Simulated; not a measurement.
The numbers below are computed, except where a source is named.
Species: Th10+. Configuration: [Hg].

Level of theory: scalar-relativistic Kohn-Sham, LDA (Slater exchange, VWN5 correlation), spin-polarised, spherical densities, point nucleus (a radial shooting solver on a logarithmic mesh with Libxc functionals).

Energy parts (eV):
part                       energy
total                  -718688.25
kinetic                 838586.92
electron-nucleus      -1803242.64
Hartree                 257825.85
exchange-correlation    -11858.38

Orbitals (lengths in bohr, moments of r in powers of bohr; r(90%) holds 90 % of the orbital's charge):
orbital  occ.  eigenvalue (eV)  r(90%)       <r^4>
1s          2        -110114.5  0.0260   2.197e-07
2s          2        -20527.30  0.0924  0.00003043
2p          6        -17198.03  0.0897  0.00002716
3s          2        -5242.396   0.224    0.001077
3p          6        -4313.416   0.234    0.001266
3d         10        -3481.227   0.220   0.0009745
4s          2        -1414.403   0.475     0.02207
4p          6        -1110.649   0.515     0.03042
4d         10        -796.3108   0.549     0.03856
4f         14        -459.5760   0.575     0.04638
5s          2        -411.0690   0.980      0.4056
5p          6        -317.4896    1.11      0.6572
5d         10        -216.3616    1.31       1.280
6s          2        -161.9921    1.95       6.425

The highest occupied level is 6s at -161.99 eV. For comparison, the ionisation energy in NIST's Atomic Spectra Database is 165 eV (theoretical). In exact Kohn-Sham theory the highest level is minus the ionisation energy, but local and semilocal functionals leave it too shallow, through self-interaction and a potential that decays too fast; potentials with the right tail come closer. Summed over all electrons, <r^2> = 24.27 bohr^2, which gives a Langevin (diamagnetic) susceptibility term of -19.2 x 10^-6 cm^3/mol.

Beside tabulated values, note that scalar-relativistic runs lack spin-orbit coupling.

The run behind this took 0.28 s of wall time on one thread (processor not recorded).
